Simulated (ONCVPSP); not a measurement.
**PBEsol ONCV dataset for rubidium (Rb), scalar-relativistic all-electron reference.**

rubidium (Rb), optimised norm-conserving Vanderbilt (ONCV), made with ONCVPSP 4.0.1 (PBEsol, scalar-relativistic). Core [Kr], reference 5s1. Waves: 5s: rc 3.35 bohr, ncon 4, nbas 7, qcut 2.3 1/bohr, local; p scattering state at 0.45 Ha: rc 3.85 bohr, ncon 4, nbas 7, qcut 2.2 1/bohr, 2 projectors, debl 1.2 Ha; d scattering state at 0.04 Ha: rc 3.35 bohr, ncon 4, nbas 8, qcut 2.9 1/bohr, 2 projectors, debl 3.8 Ha. Local part: the s channel. Core correction: Teter function, fcfact 1.5, rcfact 1.7.

Results:

| Item | Value |
| --- | --- |
| Cutoffs needed | 1.1 Ha and 1.9 Ha (the cutoffs (Ha) at which the residual kinetic energy of the hardest occupied pseudo-wave falls to 1 and 0.1 mHa per electron) The cutoffs count occupied waves only; projector 2 of the d channel, the hardest unoccupied one, needs 28 Ha at the loose tolerance. |
| Ghost test | no bound ghost flagged; no localised positive-energy state flagged |
| Largest excitation error | +35 meV (all-electron minus pseudo) for 5s0 5p1, out of 2 test configurations |
| rms error of d²Exc/dni dnj | 5.25 mHa without and 2.77 mHa with the model core |

Generation and tests took about 3.5 s on one core of a shared server CPU.
